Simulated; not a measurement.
The numbers below are computed, except where a source is named.
The boron ion B2+, configuration 1s1.75 2s1 3d0.25 (fractional occupations, a model configuration). Code: a radial shooting solver on a logarithmic mesh with Libxc functionals. Model: scalar-relativistic Kohn-Sham, LDA (Slater exchange, Perdew-Wang correlation), spin-unpolarised, spherical densities, point nucleus; without spin polarisation the odd electron is poorly described.

Unscreened Slater integrals over Kohn-Sham orbitals (eV). Empty in this configuration: 2p.

integral,value
"F0(3d,3d)",6.5461
"F2(3d,3d)",3.3848
"F4(3d,3d)",2.1897
"F0(3d,2s)",8.2902
"G2(3d,2s)",1.7900
"F0(3d,1s)",8.5655
"G2(3d,1s)",0.018019
"F0(3d,2p)",8.3119
"F2(3d,2p)",2.4266
"G1(3d,2p)",2.2115
"G3(3d,2p)",1.2749
"F0(2s,2s)",15.584
"F0(2s,1s)",21.837
"G0(2s,1s)",1.8499
"F0(2s,2p)",16.010
"G1(2s,2p)",9.7297
"F0(1s,1s)",78.991
"F0(1s,2p)",23.001
"G1(1s,2p)",3.0144
"F0(2p,2p)",16.658
"F2(2p,2p)",7.8669

Derived for the open shells (J is the average intra-shell exchange parameter used in DFT+U). 3d: Racah B = F2/49 - 5 F4/441 = 0.04425 eV, C = 35 F4/441 = 0.1738 eV, C/B = 3.93, F4/F2 = 0.647, J = (F2 + F4)/14 = 0.3982 eV.

Cost: the run behind this needed 0.06 s on one thread (processor not recorded).
